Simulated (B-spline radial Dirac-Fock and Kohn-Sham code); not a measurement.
# Compton profile of Cf⁸⁶⁺

System: the Cf⁸⁶⁺ ion, [Ne] 3s2.

These are calculated numbers from a radial atomic solver; the model is the impulse approximation on Dirac-Fock densities. pz is in atomic units of momentum; subshell profiles are per electron, for a selection of subshells; open shells are spread over both j values by their weights.

| pz | J total | J 2p1/2 | J 2p3/2 | J 3s1/2 |
| --- | --- | --- | --- | --- |
| 0 | 0.2342 | 0.0113 | 0.0139 | 0.0476 |
| 0.86 | 0.2333 | 0.0113 | 0.0139 | 0.0472 |
| 1.2 | 0.2324 | 0.0113 | 0.0139 | 0.0468 |
| 1.8 | 0.2303 | 0.0113 | 0.0139 | 0.0459 |
| 2.5 | 0.2269 | 0.0113 | 0.0139 | 0.0443 |
| 3.6 | 0.2195 | 0.0113 | 0.0138 | 0.0410 |
| 5.1 | 0.2067 | 0.0113 | 0.0138 | 0.0354 |
| 7.3 | 0.1850 | 0.0113 | 0.0138 | 0.0261 |
| 11 | 0.1511 | 0.0112 | 0.0135 | 0.0129 |
| 15 | 0.1263 | 0.0109 | 0.0129 | 0.00594 |
| 21 | 0.1036 | 0.0100 | 0.0113 | 0.00432 |
| 31 | 0.06887 | 0.00769 | 0.00757 | 0.00304 |
| 44 | 0.03562 | 0.00456 | 0.00361 | 0.000702 |
| 63 | 0.01569 | 0.00184 | 0.00105 | 0.000147 |
| 90 | 0.006681 | 0.000527 | 0.000198 | 0.000128 |

J(0) = 0.2342. The 3s1/2 subshell gives the largest part, 41 %.

Mean momentum ⟨p⟩ by subshell (a.u.): 1s1/2 127, 2s1/2 45.6, 2p1/2 58.5, 2p3/2 45.3, 3s1/2 24.4.
